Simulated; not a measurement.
All-electron atom: Ac II in [Rn] 7s2.

Calculated with a radial shooting solver on a logarithmic mesh with Libxc functionals: Dirac Kohn-Sham, BLYP, spin-unpolarised, spherical densities, finite nucleus; Fermi nuclear charge, rms radius 5.6697 fm.

Energy parts (eV):
| part | energy |
|---|---|
| total | -701360.24 |
| kinetic | 843679.38 |
| electron-nucleus | -1795716.17 |
| Hartree | 262959.41 |
| exchange-correlation | -12282.86 |

Orbitals (lengths in bohr, moments of r in powers of bohr):
orbital,occ.,eigenvalue (eV),<1/r>
1s1/2,2,-106772.8,115.6
2s1/2,2,-19697.80,29.03
2p1/2,2,-18989.83,29.00
2p3/2,4,-15739.55,21.93
3s1/2,2,-4915.950,10.60
3p1/2,2,-4590.820,10.51
3p3/2,4,-3848.712,8.649
3d3/2,4,-3321.387,8.552
3d5/2,6,-3168.246,8.164
4s1/2,2,-1225.912,4.534
4p1/2,2,-1080.314,4.427
4p3/2,4,-890.1948,3.784
4d3/2,4,-654.8197,3.600
4d5/2,6,-619.5703,3.464
4f5/2,6,-311.0985,3.180
4f7/2,8,-302.2213,3.129
5s1/2,2,-268.0758,1.981
5p1/2,2,-213.1568,1.869
5p3/2,4,-170.4532,1.634
5d3/2,4,-90.1680,1.402
5d5/2,6,-83.9912,1.353
6s1/2,2,-47.1242,0.8271
6p1/2,2,-31.8142,0.7279
6p3/2,4,-24.9779,0.6341
7s1/2,2,-9.1269,0.3196

The highest occupied level is 7s1/2 at -9.127 eV. For comparison, the ionisation energy in NIST's Atomic Spectra Database is 11.75 eV (semi-empirical). In exact Kohn-Sham theory the highest level is minus the ionisation energy, but local and semilocal functionals leave it too shallow, through self-interaction and a potential that decays too fast; potentials with the right tail come closer. The electron density at the nucleus is 4.848e+06 e/bohr^3. The density falls to 0.001 e/bohr^3 at r = 5.15 bohr. Summed over all electrons, <r^2> = 87.95 bohr^2, which gives a Langevin (diamagnetic) susceptibility term of -69.7 x 10^-6 cm^3/mol.

Time and hardware: the calculation behind this needed 0.23 s of wall time on one thread of Arm Neoverse N1. The host was shared with other jobs, which can slow a run.
